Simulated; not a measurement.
**Molecular dynamics of ClGaHO, charge -1**

Input file:

```yaml
crystal:
  periodic: [false, false, false]
  atoms:
    - { symbol: O, position_ang: [-1.38734, 0.296528, -0.316699] }
    - { symbol: Ga, position_ang: [0.311944, 0.07295, 0.022437] }
    - { symbol: Cl, position_ang: [1.243315, -1.859692, 0.856028] }
    - { symbol: H, position_ang: [-0.167919, 1.490214, -0.561765] }
total_charge: -1
magnetization:
  spin_polarized: true
basis:
  gaussian: { orbitals: def2-SVP }
hamiltonian:
  xc: pbe0
  dispersion: d4
md:
  timestep: 0.5
  n_steps: 200
  ensemble: nve
  temperature: 300.0
  initial_velocities: maxwell_boltzmann
  seed: 11746
```

Run as:

```bash
$ dft run input.yaml --threads 2 --pin off --max-ram 3072MiB --backend cpu --events-out ev --progress --plain --runs-dir out
```

It starts at the highest image of a converged band. Of that band: Neighbouring images differ by up to 1.5 eV, so the band resolves the path poorly. A vibrational analysis at the climbing image gives one clearly imaginary mode, 1271i cm⁻¹: a first-order saddle point.

Output, in part (step lines, the closing report, with atoms numbered from 0):

```
md step     0: t =     0.00 fs  T =   300.0 K  F+E_penalty+E_count = -66938.83605331 eV  E_kin = 0.077556 eV  conserved = -66938.75849731 eV  (49 SCF iters)
md step     1: t =     0.50 fs  T =   298.9 K  F+E_penalty+E_count = -66938.83575831 eV  E_kin = 0.077262 eV  conserved = -66938.75849591 eV  (34 SCF iters)
md step     2: t =     1.00 fs  T =   295.7 K  F+E_penalty+E_count = -66938.83492435 eV  E_kin = 0.076433 eV  conserved = -66938.75849128 eV  (34 SCF iters)
md step     3: t =     1.50 fs  T =   290.7 K  F+E_penalty+E_count = -66938.83362572 eV  E_kin = 0.075142 eV  conserved = -66938.75848365 eV  (35 SCF iters)
md step     4: t =     2.00 fs  T =   284.3 K  F+E_penalty+E_count = -66938.83198346 eV  E_kin = 0.073510 eV  conserved = -66938.75847369 eV  (34 SCF iters)
md step     5: t =     2.50 fs  T =   277.3 K  F+E_penalty+E_count = -66938.83015570 eV  E_kin = 0.071694 eV  conserved = -66938.75846218 eV  (35 SCF iters)
md step     6: t =     3.00 fs  T =   270.3 K  F+E_penalty+E_count = -66938.82832496 eV  E_kin = 0.069875 eV  conserved = -66938.75845007 eV  (35 SCF iters)
md step     7: t =     3.50 fs  T =   264.0 K  F+E_penalty+E_count = -66938.82668313 eV  E_kin = 0.068245 eV  conserved = -66938.75843827 eV  (34 SCF iters)
[... lines left out ...]
Total energy: -66941.12683823 eV, -2460.0410369796 hartree
Atom 0 at    -1.353060    -0.343537    -0.086333 Å, force     0.287943     3.742494    -2.587479 eV/Å
Atom 1 at     0.419567     0.373291    -0.044410 Å, force     0.030896    -1.960549     0.796775 eV/Å
Atom 2 at     1.054179    -2.132956     0.888944 Å, force     0.151358     1.003194    -0.265422 eV/Å
Atom 3 at    -1.504586     0.485221    -0.751985 Å, force    -0.470198    -2.785139     2.056126 eV/Å
Dipole moment:    -0.111779     0.770126    -0.337567 e Å
```

The steps, from the saved trajectory:

| time (fs) | T (K) | potential energy less start (eV) | conserved less start (meV/atom) |
| --- | --- | --- | --- |
| 0.0 | 300 | 0.000 | 0.00 |
| 3.0 | 270 | 0.008 | 0.01 |
| 6.0 | 266 | 0.009 | 0.03 |
| 9.0 | 439 | -0.035 | 0.08 |
| 12.0 | 1415 | -0.287 | 0.42 |
| 15.0 | 6452 | -1.592 | -0.48 |
| 18.0 | 6970 | -1.724 | 0.13 |
| 21.0 | 5478 | -1.336 | 0.58 |
| 24.0 | 4448 | -1.069 | 0.75 |
| 27.0 | 7756 | -1.968 | -10.01 |
| 30.0 | 7932 | -1.986 | -3.26 |
| 33.0 | 2263 | -0.504 | 0.79 |
| 36.0 | 6567 | -1.626 | -1.56 |
| 39.0 | 5108 | -1.257 | -3.51 |
| 42.0 | 3645 | -0.862 | 0.60 |
| 45.0 | 2624 | -0.598 | 0.74 |
| 48.0 | 8288 | -2.098 | -8.19 |
| 51.0 | 8500 | -2.142 | -5.63 |
| 54.0 | 2376 | -0.534 | 0.75 |
| 57.0 | 5076 | -1.234 | 0.06 |
| 60.0 | 2945 | -0.651 | 8.13 |
| 63.0 | 4902 | -1.190 | -0.16 |
| 66.0 | 2514 | -0.570 | 0.74 |
| 69.0 | 8809 | -2.215 | -3.91 |
| 72.0 | 10566 | -2.684 | -7.63 |
| 75.0 | 6026 | -1.478 | 0.61 |
| 78.0 | 6648 | -1.639 | 0.53 |
| 81.0 | 8187 | -2.051 | -2.91 |
| 84.0 | 8011 | -1.999 | -1.37 |
| 87.0 | 3493 | -0.821 | 1.03 |
| 90.0 | 9455 | -2.401 | -8.50 |
| 93.0 | 10377 | -2.632 | -6.85 |
| 96.0 | 4728 | -1.142 | 0.65 |
| 99.0 | 7102 | -1.759 | -0.19 |

The run went to its last step. The conserved energy wandered by up to 10.7 meV per atom (net -3.1 meV per atom), which is poor conservation. The system heated up, since it started high on the potential surface and ran downhill. A run of 0.1 ps of so small a system gives no equilibrium averages. The orbitals stay closed-shell, which can raise the energy where a bond breaks towards radicals; this wasn't checked here. Limits of this set-up: an anion without diffuse functions, the dipole of an ion depends on the origin.

The step under study would form O1–H4 and break Ga2–H4. These pairs go: O1–H4 1.72 → 1.07 Å, Ga2–H4 1.61 → 2.05 Å. In the last frame they stand as after the step (other bonds may differ from the relaxed reactants and products). These pairs come and go: their bonding changes 20 times, last at 99 of 100 fs, so the outcome isn't settled. It ends as one piece, ClGaHO (total charge -1). Pairs count as bonded within 1.25 times the sum of covalent radii (0.12 Å more for H–H).

Last frame:

```xyz
4
Properties=species:S:1:pos:R:3
O -1.353 -0.344 -0.086
Ga 0.420 0.373 -0.044
Cl 1.054 -2.133 0.889
H -1.505 0.485 -0.752
```

The run took 5 min on 2 threads of Arm Neoverse V2, on a shared host, peak memory 0.19 GiB.
